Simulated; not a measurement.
Reactions of CH5FSSi, SMILES `FC([SiH3])S`.

Isolated molecules relaxed with PBE0-D4/def2-TZVP; ΔE leaves out vibrations. CCSD(T)/CBS is the MP2 limit (def2-TZVPP, def2-QZVPP) plus CCSD(T) − MP2 in def2-TZVPP, frozen cores. This one scheme is used for every species. Functionals use def2-TZVPP. B3LYP here is the variant with VWN-RPA as its local correlation; programs differ in this. def2 core potentials past Kr. For Cd, Ge outer-core shells are correlated without core-valence functions, which leaves a few kJ/mol of doubt a bond. Scalar relativity is left out up to krypton. Each species was taken in one conformer, which may not be the lowest.

```csv
reaction,B3LYP-D4 (kJ/mol),HF/CBS(def2) (kJ/mol),CCSD(T)/CBS(def2) (kJ/mol)
`FC([SiH3])S` + `C[O][Zn][OH]` → `C[O][Zn][O][SiH3]` + `FCS`,-122,-161,-123
`FC([SiH3])S` + `OCS` → `[SiH3]OCS` + `FCS`,-106,-128,-103
`FC([SiH3])S` + `[NH2][GeH3]` → `[SiH3][NH][GeH3]` + `FCS`,-70,-90,-71
`FC([SiH3])S` + `O=CO` → `O=COC(F)[SiH3]` + H₂S,23,10,25
`FC([SiH3])S` + `CCB(O)O` → `CCB(O)O[SiH3]` + `FCS`,-105,-131,-103
`FC([SiH3])S` + `[NH2][Cd][OH]` → `[NH2][Cd][O][SiH3]` + `FCS`,-124,-162,-124
`FC([SiH3])S` + `B[SiH2][SiH3]` → `[SiH3]B[SiH2][SiH3]` + `FCS`,-10,-5,-9
`FC([SiH3])S` + silanol → `FC([SiH3])O[SiH3]` + H₂S,14,3,21
```

Largest T1 diagnostic: 0.017, for `C[O][Zn][OH]`.

Wall times of runs on species here: CCSD(T)/def2-TZVPP single point (17 runs), 0.3 s to 5.2 min each. They ran on 2 to 4 threads of various AMD EPYC, Arm Neoverse and Intel Xeon processors (where recorded), plus one NVIDIA H100 GPU for 2 of the runs. Some shared hosts and GPUs; development build.
